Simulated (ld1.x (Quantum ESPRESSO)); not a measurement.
An all-electron radial function and its pseudo partner (plutonium (Pu))

Columns: radius, all-electron u(r) and pseudo u(r) of the 5f shell (level -2.12 eV) of plutonium in the configuration [Xe] 4f14 5d10 5f6 6s2 6p6 6d0 7s2 7p0; LDA (PZ), scalar-relativistic, TM scheme, ld1.x (Quantum ESPRESSO) 7.5.

```csv
r (bohr),all-electron,pseudo
0.135,0.2911,-0.0065
0.270,0.4090,-0.0811
0.405,0.0442,-0.2739
0.540,-0.3769,-0.5133
0.675,-0.6738,-0.7084
0.810,-0.8323,-0.8348
0.945,-0.8894,-0.8894
1.080,-0.8834,-0.8834
1.215,-0.8427,-0.8427
1.350,-0.7849,-0.7849
1.485,-0.7208,-0.7208
1.620,-0.6565,-0.6565
1.755,-0.5950,-0.5950
1.890,-0.5379,-0.5379
2.025,-0.4858,-0.4858
2.160,-0.4388,-0.4388
2.295,-0.3967,-0.3967
2.430,-0.3590,-0.3590
2.565,-0.3254,-0.3254
2.700,-0.2954,-0.2954
2.835,-0.2687,-0.2687
2.970,-0.2449,-0.2449
3.105,-0.2235,-0.2235
3.240,-0.2044,-0.2044
3.375,-0.1873,-0.1873
3.510,-0.1719,-0.1719
```

(1) How many radial nodes do the two functions have?

(2) At about which radius was the pseudo-wave matched?

(3) Where does each function peak?

(4) Is the pseudo-wave norm-conserving?

## Answers

(1) The all-electron 5f function has n − l − 1 = 1; the pseudo-wave has 0, since the states of the same l below it are removed with the core.

(2) 0.95 bohr, where the columns begin to agree (steps of 0.14 bohr).

(3) Outermost all-electron maximum near 0.94 bohr, pseudo maximum near 0.94 bohr (to the table’s step).

(4) Yes: the TM scheme keeps the norm inside the radius equal to the all-electron one, which fixes the energy derivative of the logarithmic derivative at the level.

Run time: the run behind this took 4.3 s of wall time on one thread (processor not recorded).
